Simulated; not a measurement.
A short molecular-dynamics run on CH₅B₂N, SMILES `NB1BC1`.

```yaml
crystal:
  periodic: [false, false, false]
  atoms:
    - {symbol: N, position_ang: [-0.627929, 1.206955, -0.938359]}
    - {symbol: B, position_ang: [0.209854, 0.263622, -0.380906]}
    - {symbol: B, position_ang: [1.229501, -0.828307, 0.050071]}
    - {symbol: C, position_ang: [-0.042610, -0.855557, 0.837856]}
    - {symbol: H, position_ang: [-0.479522, 1.560402, -1.867970]}
    - {symbol: H, position_ang: [-1.402082, 1.632306, -0.456883]}
    - {symbol: H, position_ang: [2.331142, -1.092630, 0.399919]}
    - {symbol: H, position_ang: [-1.059179, -0.887115, 0.429698]}
    - {symbol: H, position_ang: [-0.070575, -1.045877, 1.909473]}
basis:
  gaussian: {orbitals: "6-31G*"}
hamiltonian: {xc: {name: BLYP}}
md: {timestep: 1 fs, n_steps: 30, ensemble: nvt_langevin, temperature: 500, initial_velocities: maxwell_boltzmann, friction: 0.01, seed: 159}
```

```sh
$ dft run in.yaml --threads 2 --pin off --events-out ev --progress --plain --max-ram 4352MiB
```

```csv
step,time (fs),potential energy (eV),kinetic (eV),T (K),conserved (eV)
0,0.0,-3957.7062,0.5170,444,–
1,1.0,-3957.6999,0.5156,443,–
2,2.0,-3957.6477,0.4795,412,–
3,3.0,-3957.5796,0.4220,363,–
4,4.0,-3957.5249,0.3917,337,–
5,5.0,-3957.5159,0.3850,331,–
6,6.0,-3957.5409,0.4155,357,–
7,7.0,-3957.5393,0.4011,345,–
8,8.0,-3957.4850,0.3409,293,–
9,9.0,-3957.4350,0.3070,264,–
10,10.0,-3957.4578,0.3244,279,–
11,11.0,-3957.4920,0.3560,306,–
12,12.0,-3957.4598,0.3059,263,–
13,13.0,-3957.3805,0.2192,188,–
14,14.0,-3957.3000,0.1816,156,–
15,15.0,-3957.2723,0.1632,140,–
16,16.0,-3957.3061,0.2454,211,–
17,17.0,-3957.3615,0.2965,255,–
18,18.0,-3957.3883,0.3488,300,–
19,19.0,-3957.3660,0.3484,300,–
20,20.0,-3957.3632,0.3631,312,–
21,21.0,-3957.4289,0.4201,361,–
22,22.0,-3957.4883,0.4649,400,–
23,23.0,-3957.4745,0.4348,374,–
24,24.0,-3957.4136,0.4020,346,–
25,25.0,-3957.3607,0.3589,309,–
26,26.0,-3957.3530,0.3700,318,–
27,27.0,-3957.3895,0.3909,336,–
28,28.0,-3957.4447,0.4548,391,–
29,29.0,-3957.4810,0.4614,397,–
30,30.0,-3957.4925,0.4755,409,–
```

Velocities are drawn at the set temperature; a run this short doesn't reach equilibrium.

Frames (Å, forces in eV/Å):

```xyz
9
time=0.0 fs
N    -0.628    1.207   -0.938   -0.036   -0.047    0.029
B     0.210    0.264   -0.381    0.505    0.021   -0.129
B     1.230   -0.828    0.050    0.369   -0.113   -0.287
C    -0.043   -0.856    0.838   -0.244   -0.216    0.209
H    -0.480    1.560   -1.868    0.064    0.228   -0.567
H    -1.402    1.632   -0.457   -0.502    0.317    0.266
H     2.331   -1.093    0.400    0.180   -0.031    0.067
H    -1.059   -0.887    0.430   -0.278   -0.096    0.012
H    -0.071   -1.046    1.909   -0.058   -0.062    0.400
9
time=1.0 fs
N    -0.626    1.198   -0.942   -0.625    0.710   -0.405
B     0.210    0.279   -0.377    0.939   -0.646    0.274
B     1.233   -0.828    0.045    0.043   -0.035   -0.106
C    -0.050   -0.859    0.841    0.020   -0.292    1.011
H    -0.478    1.569   -1.868    0.185    0.069   -0.493
H    -1.398    1.661   -0.483   -0.370    0.135    0.370
H     2.337   -1.107    0.394    0.085    0.024    0.035
H    -1.067   -0.918    0.438   -0.245   -0.077    0.028
H    -0.070   -1.045    1.952   -0.032    0.114   -0.715
9
time=2.0 fs
N    -0.626    1.189   -0.946   -1.236    1.585   -0.980
B     0.211    0.295   -0.373    1.327   -1.280    0.653
B     1.236   -0.829    0.042   -0.249    0.040    0.049
C    -0.057   -0.864    0.847    0.104   -0.269    1.324
H    -0.478    1.580   -1.876    0.237   -0.190   -0.149
H    -1.398    1.686   -0.505   -0.124   -0.118    0.369
H     2.342   -1.122    0.387   -0.008    0.078    0.013
H    -1.080   -0.950    0.444   -0.013   -0.036    0.120
H    -0.066   -1.042    1.987   -0.038    0.190   -1.398
9
time=3.0 fs
N    -0.627    1.181   -0.951   -1.773    2.366   -1.461
B     0.213    0.310   -0.369    1.634   -1.830    0.981
B     1.239   -0.829    0.041   -0.490    0.124    0.171
C    -0.064   -0.869    0.853    0.112   -0.190    1.289
H    -0.477    1.588   -1.886    0.264   -0.429    0.182
H    -1.400    1.708   -0.524    0.142   -0.388    0.330
H     2.349   -1.134    0.380   -0.116    0.127   -0.005
H    -1.095   -0.982    0.453    0.281    0.029    0.217
H    -0.062   -1.035    2.009   -0.054    0.191   -1.704
9
time=4.0 fs
N    -0.629    1.174   -0.957   -2.074    2.882   -1.816
B     0.217    0.324   -0.365    1.827   -2.254    1.214
B     1.242   -0.831    0.040   -0.654    0.205    0.265
C    -0.072   -0.874    0.859    0.145   -0.066    1.028
H    -0.477    1.595   -1.896    0.280   -0.616    0.426
H    -1.399    1.724   -0.540    0.274   -0.563    0.327
H     2.357   -1.144    0.375   -0.234    0.172   -0.020
H    -1.108   -1.015    0.463    0.499    0.104    0.266
H    -0.058   -1.024    2.016   -0.063    0.135   -1.690
9
time=5.0 fs
N    -0.633    1.169   -0.965   -1.995    2.956   -1.959
B     0.221    0.337   -0.360    1.850   -2.489    1.307
B     1.243   -0.832    0.041   -0.810    0.275    0.335
C    -0.080   -0.880    0.866    0.301    0.118    0.481
H    -0.473    1.600   -1.903    0.265   -0.705    0.548
H    -1.393    1.730   -0.548    0.199   -0.554    0.357
H     2.361   -1.154    0.372   -0.290    0.199   -0.016
H    -1.115   -1.046    0.475    0.538    0.168    0.246
H    -0.054   -1.012    2.007   -0.057    0.032   -1.299
9
time=6.0 fs
N    -0.638    1.167   -0.975   -1.564    2.528   -1.739
B     0.227    0.347   -0.355    1.645   -2.488    1.235
B     1.244   -0.833    0.042   -1.029    0.336    0.363
C    -0.088   -0.887    0.875    0.604    0.365   -0.426
H    -0.468    1.601   -1.905    0.254   -0.643    0.425
H    -1.384    1.727   -0.550   -0.044   -0.384    0.420
H     2.357   -1.165    0.366   -0.208    0.189    0.030
H    -1.114   -1.076    0.490    0.360    0.202    0.142
H    -0.051   -1.003    1.984   -0.017   -0.106   -0.451
9
time=7.0 fs
N    -0.644    1.166   -0.986   -0.959    1.779   -1.217
B     0.233    0.353   -0.349    1.265   -2.303    1.025
B     1.244   -0.833    0.045   -1.171    0.358    0.355
C    -0.096   -0.894    0.882    0.893    0.650   -1.698
H    -0.462    1.598   -1.903    0.257   -0.455    0.110
H    -1.373    1.720   -0.546   -0.342   -0.140    0.483
H     2.351   -1.175    0.359   -0.107    0.170    0.089
H    -1.110   -1.105    0.505    0.095    0.213    0.000
H    -0.048   -0.997    1.952    0.068   -0.272    0.854
9
time=8.0 fs
N    -0.651    1.166   -0.997   -0.347    0.934   -0.492
B     0.240    0.358   -0.342    0.753   -1.982    0.711
B     1.242   -0.833    0.049   -1.163    0.330    0.337
C    -0.102   -0.901    0.888    1.091    0.912   -3.048
H    -0.453    1.592   -1.901    0.258   -0.200   -0.269
H    -1.364    1.713   -0.539   -0.546    0.062    0.476
H     2.348   -1.184    0.353   -0.073    0.164    0.132
H    -1.106   -1.129    0.519   -0.154    0.212   -0.128
H    -0.043   -0.993    1.922    0.180   -0.431    2.281
9
time=9.0 fs
N    -0.657    1.166   -1.008    0.067    0.225    0.384
B     0.248    0.360   -0.334    0.190   -1.606    0.359
B     1.240   -0.834    0.054   -1.026    0.262    0.315
C    -0.107   -0.907    0.892    1.221    1.068   -3.665
H    -0.440    1.585   -1.898    0.255    0.072   -0.631
H    -1.360    1.710   -0.527   -0.518    0.107    0.314
H     2.347   -1.194    0.350   -0.104    0.173    0.156
H    -1.103   -1.153    0.531   -0.345    0.212   -0.214
H    -0.036   -0.993    1.910    0.259   -0.513    2.981
9
time=10.0 fs
N    -0.663    1.167   -1.017    0.347   -0.267    1.136
B     0.256    0.362   -0.326   -0.354   -1.225    0.020
B     1.238   -0.834    0.060   -0.809    0.151    0.288
C    -0.112   -0.911    0.892    1.300    1.047   -2.861
H    -0.425    1.580   -1.899    0.210    0.268   -0.791
H    -1.358    1.708   -0.512   -0.350    0.057    0.045
H     2.347   -1.206    0.347   -0.172    0.197    0.169
H    -1.105   -1.178    0.543   -0.393    0.238   -0.232
H    -0.024   -0.998    1.926    0.220   -0.467    2.226
9
time=11.0 fs
N    -0.668    1.166   -1.026    0.694   -0.572    1.490
B     0.264    0.362   -0.318   -0.866   -0.830   -0.322
B     1.235   -0.833    0.067   -0.510   -0.006    0.270
C    -0.116   -0.914    0.889    1.296    0.888   -1.254
H    -0.411    1.577   -1.907    0.088    0.294   -0.599
H    -1.355    1.704   -0.498   -0.220    0.037   -0.198
H     2.347   -1.216    0.347   -0.274    0.230    0.169
H    -1.113   -1.199    0.554   -0.268    0.298   -0.174
H    -0.009   -1.007    1.962    0.060   -0.340    0.619
9
time=12.0 fs
N    -0.674    1.165   -1.035    1.139   -0.764    1.478
B     0.270    0.362   -0.309   -1.320   -0.450   -0.667
B     1.231   -0.832    0.075   -0.176   -0.161    0.237
C    -0.119   -0.916    0.886    1.192    0.700    0.082
H    -0.400    1.578   -1.921   -0.082    0.179   -0.157
H    -1.351    1.699   -0.488   -0.197    0.089   -0.340
H     2.345   -1.224    0.349   -0.363    0.254    0.170
H    -1.123   -1.215    0.561   -0.072    0.371   -0.085
H     0.007   -1.021    2.000   -0.121   -0.218   -0.718
9
time=13.0 fs
N    -0.678    1.164   -1.042    1.542   -0.846    1.305
B     0.276    0.362   -0.301   -1.705   -0.109   -0.965
B     1.225   -0.830    0.081    0.184   -0.325    0.218
C    -0.122   -0.917    0.882    0.970    0.504    0.909
H    -0.392    1.584   -1.936   -0.246    0.005    0.324
H    -1.349    1.694   -0.484   -0.207    0.148   -0.409
H     2.342   -1.230    0.353   -0.452    0.277    0.162
H    -1.133   -1.230    0.567    0.171    0.462    0.008
H     0.020   -1.036    2.030   -0.256   -0.117   -1.553
9
time=14.0 fs
N    -0.681    1.162   -1.049    1.673   -0.809    1.362
B     0.279    0.361   -0.294   -2.020    0.185   -1.221
B     1.219   -0.828    0.088    0.500   -0.460    0.185
C    -0.124   -0.918    0.879    0.649    0.316    1.354
H    -0.386    1.591   -1.945   -0.340   -0.112    0.617
H    -1.352    1.691   -0.481   -0.074    0.079   -0.563
H     2.336   -1.231    0.359   -0.478    0.280    0.164
H    -1.143   -1.241    0.569    0.425    0.561    0.091
H     0.027   -1.051    2.047   -0.333   -0.040   -1.989
9
time=15.0 fs
N    -0.684    1.161   -1.055    1.643   -0.836    1.637
B     0.280    0.361   -0.287   -2.222    0.388   -1.423
B     1.211   -0.827    0.096    0.678   -0.497    0.082
C    -0.125   -0.918    0.878    0.307    0.172    1.477
H    -0.387    1.595   -1.947   -0.313   -0.110    0.602
H    -1.356    1.690   -0.480    0.029    0.010   -0.672
H     2.322   -1.230    0.366   -0.354    0.230    0.198
H    -1.148   -1.249    0.571    0.566    0.633    0.115
H     0.027   -1.067    2.046   -0.332    0.010   -2.015
9
time=16.0 fs
N    -0.685    1.158   -1.059    1.570   -0.990    1.972
B     0.278    0.362   -0.281   -2.268    0.450   -1.539
B     1.202   -0.826    0.103    0.781   -0.441   -0.065
C    -0.126   -0.918    0.878   -0.039    0.077    1.260
H    -0.393    1.596   -1.941   -0.192    0.000    0.330
H    -1.358    1.684   -0.483   -0.017    0.039   -0.650
H     2.303   -1.227    0.377   -0.164    0.158    0.238
H    -1.149   -1.257    0.576    0.583    0.679    0.072
H     0.023   -1.087    2.024   -0.253    0.028   -1.618
9
time=17.0 fs
N    -0.686    1.155   -1.061    1.398   -1.174    2.361
B     0.273    0.364   -0.277   -2.162    0.378   -1.560
B     1.193   -0.827    0.109    0.771   -0.301   -0.235
C    -0.127   -0.918    0.879   -0.285    0.105    0.646
H    -0.404    1.593   -1.932    0.002    0.183   -0.124
H    -1.360    1.676   -0.489   -0.118    0.087   -0.562
H     2.281   -1.225    0.392    0.069    0.076    0.279
H    -1.146   -1.260    0.584    0.429    0.671   -0.042
H     0.017   -1.109    1.984   -0.103   -0.025   -0.762
9
time=18.0 fs
N    -0.687    1.150   -1.061    1.244   -1.298    2.523
B     0.266    0.365   -0.276   -1.910    0.186   -1.464
B     1.186   -0.827    0.114    0.619   -0.094   -0.397
C    -0.128   -0.918    0.880   -0.369    0.320   -0.437
H    -0.416    1.591   -1.922    0.196    0.322   -0.548
H    -1.365    1.668   -0.503   -0.307    0.175   -0.357
H     2.258   -1.225    0.411    0.329   -0.007    0.318
H    -1.138   -1.256    0.590    0.084    0.594   -0.206
H     0.009   -1.133    1.935    0.114   -0.198    0.567
9
time=19.0 fs
N    -0.688    1.144   -1.059    1.222   -1.271    2.218
B     0.256    0.367   -0.276   -1.529   -0.092   -1.275
B     1.180   -0.828    0.119    0.479    0.131   -0.523
C    -0.130   -0.918    0.881   -0.319    0.657   -1.604
H    -0.428    1.591   -1.917    0.300    0.294   -0.670
H    -1.372    1.659   -0.523   -0.592    0.321   -0.051
H     2.238   -1.229    0.436    0.491   -0.049    0.320
H    -1.128   -1.243    0.593   -0.381    0.467   -0.382
H     0.003   -1.161    1.892    0.328   -0.459    1.966
9
time=20.0 fs
N    -0.689    1.137   -1.056    1.080   -0.816    1.543
B     0.246    0.369   -0.277   -1.067   -0.396   -1.013
B     1.174   -0.830    0.123    0.508    0.292   -0.577
C    -0.131   -0.918    0.880   -0.177    0.872   -2.095
H    -0.434    1.594   -1.922    0.261    0.032   -0.331
H    -1.387    1.653   -0.544   -0.658    0.308    0.098
H     2.225   -1.238    0.464    0.442   -0.011    0.248
H    -1.121   -1.224    0.592   -0.803    0.342   -0.505
H     0.005   -1.195    1.866    0.415   -0.623    2.631
9
time=21.0 fs
N    -0.688    1.130   -1.052    0.581    0.038    0.832
B     0.235    0.370   -0.280   -0.544   -0.719   -0.678
B     1.169   -0.830    0.126    0.637    0.386   -0.564
C    -0.134   -0.916    0.878   -0.075    0.669   -1.481
H    -0.433    1.595   -1.932    0.146   -0.320    0.218
H    -1.413    1.654   -0.566   -0.342    0.032   -0.007
H     2.217   -1.247    0.497    0.257    0.086    0.117
H    -1.124   -1.204    0.586   -0.940    0.282   -0.496
H     0.013   -1.234    1.864    0.279   -0.454    2.059
9
time=22.0 fs
N    -0.688    1.122   -1.048   -0.070    0.940    0.153
B     0.222    0.371   -0.284    0.031   -1.068   -0.302
B     1.166   -0.830    0.130    0.753    0.456   -0.527
C    -0.136   -0.914    0.875   -0.072    0.094   -0.173
H    -0.432    1.593   -1.943    0.053   -0.622    0.691
H    -1.440    1.657   -0.589    0.057   -0.293   -0.127
H     2.210   -1.255    0.531    0.067    0.191   -0.031
H    -1.133   -1.183    0.576   -0.792    0.274   -0.375
H     0.023   -1.273    1.886   -0.026    0.026    0.690
9
time=23.0 fs
N    -0.688    1.116   -1.044   -0.633    1.622   -0.455
B     0.209    0.371   -0.288    0.597   -1.412    0.088
B     1.163   -0.828    0.135    0.829    0.503   -0.469
C    -0.139   -0.912    0.872   -0.221   -0.538    0.976
H    -0.430    1.585   -1.949    0.006   -0.789    0.943
H    -1.462    1.657   -0.614    0.303   -0.497   -0.134
H     2.206   -1.258    0.562   -0.101    0.286   -0.172
H    -1.149   -1.160    0.561   -0.425    0.293   -0.167
H     0.033   -1.309    1.918   -0.356    0.533   -0.609
9
time=24.0 fs
N    -0.688    1.110   -1.040   -1.059    1.968   -0.837
B     0.198    0.371   -0.292    1.100   -1.726    0.467
B     1.160   -0.825    0.139    0.835    0.545   -0.432
C    -0.142   -0.909    0.870   -0.605   -1.023    1.579
H    -0.427    1.569   -1.947    0.031   -0.766    0.868
H    -1.481    1.652   -0.640    0.374   -0.564   -0.042
H     2.201   -1.258    0.589   -0.204    0.355   -0.278
H    -1.170   -1.133    0.539    0.146    0.326    0.119
H     0.039   -1.337    1.946   -0.618    0.886   -1.445
9
time=25.0 fs
N    -0.689    1.107   -1.036   -1.410    2.020   -0.907
B     0.187    0.369   -0.296    1.550   -2.013    0.822
B     1.159   -0.822    0.145    0.700    0.613   -0.436
C    -0.145   -0.907    0.869   -0.952   -1.261    1.718
H    -0.425    1.547   -1.938    0.135   -0.567    0.478
H    -1.498    1.642   -0.666    0.333   -0.539    0.082
H     2.193   -1.257    0.611   -0.205    0.379   -0.326
H    -1.191   -1.102    0.514    0.636    0.309    0.387
H     0.038   -1.354    1.960   -0.787    1.058   -1.818
9
time=26.0 fs
N    -0.690    1.106   -1.032   -1.691    1.861   -0.701
B     0.177    0.364   -0.299    1.917   -2.239    1.125
B     1.160   -0.818    0.151    0.447    0.696   -0.460
C    -0.150   -0.907    0.869   -1.128   -1.258    1.492
H    -0.421    1.518   -1.926    0.271   -0.255   -0.104
H    -1.512    1.629   -0.686    0.256   -0.466    0.173
H     2.184   -1.251    0.631   -0.132    0.362   -0.324
H    -1.205   -1.066    0.490    0.935    0.233    0.597
H     0.032   -1.360    1.956   -0.876    1.065   -1.799
9
time=27.0 fs
N    -0.692    1.106   -1.029   -1.775    1.509   -0.319
B     0.168    0.359   -0.302    2.146   -2.358    1.319
B     1.161   -0.813    0.156    0.157    0.772   -0.496
C    -0.154   -0.907    0.871   -1.230   -1.020    0.900
H    -0.417    1.487   -1.916    0.413    0.085   -0.750
H    -1.523    1.613   -0.702    0.082   -0.320    0.253
H     2.175   -1.241    0.646   -0.021    0.316   -0.285
H    -1.216   -1.026    0.469    1.109    0.123    0.753
H     0.021   -1.355    1.933   -0.880    0.894   -1.374
9
time=28.0 fs
N    -0.694    1.107   -1.027   -1.607    1.094    0.007
B     0.161    0.352   -0.303    2.219   -2.343    1.378
B     1.162   -0.808    0.161   -0.165    0.826   -0.513
C    -0.160   -0.909    0.874   -1.188   -0.512   -0.119
H    -0.415    1.457   -1.913    0.499    0.324   -1.216
H    -1.532    1.595   -0.715   -0.169   -0.125    0.328
H     2.167   -1.229    0.658    0.112    0.248   -0.220
H    -1.220   -0.982    0.455    1.075   -0.017    0.815
H     0.002   -1.342    1.897   -0.775    0.505   -0.460
9
time=29.0 fs
N    -0.697    1.108   -1.024   -1.103    0.797   -0.143
B     0.156    0.342   -0.303    2.111   -2.157    1.313
B     1.163   -0.803    0.165   -0.451    0.819   -0.479
C    -0.168   -0.912    0.876   -0.993    0.153   -1.430
H    -0.409    1.429   -1.921    0.388    0.330   -1.093
H    -1.541    1.577   -0.728   -0.442    0.078    0.384
H     2.161   -1.213    0.668    0.240    0.170   -0.149
H    -1.216   -0.939    0.446    0.842   -0.148    0.776
H    -0.025   -1.327    1.859   -0.593   -0.042    0.821
9
time=30.0 fs
N    -0.700    1.111   -1.022   -0.366    0.539   -0.561
B     0.153    0.330   -0.303    1.788   -1.756    1.095
B     1.163   -0.797    0.169   -0.602    0.732   -0.400
C    -0.176   -0.913    0.876   -0.542    0.721   -2.472
H    -0.396    1.403   -1.937    0.093    0.222   -0.527
H    -1.554    1.557   -0.738   -0.629    0.234    0.368
H     2.158   -1.193    0.675    0.330    0.094   -0.089
H    -1.204   -0.896    0.443    0.360   -0.251    0.615
H    -0.054   -1.315    1.833   -0.433   -0.534    1.971
```

Run time 29 s (2 threads of an Arm Neoverse V1 on a shared host); peak host memory 0.37 GiB.
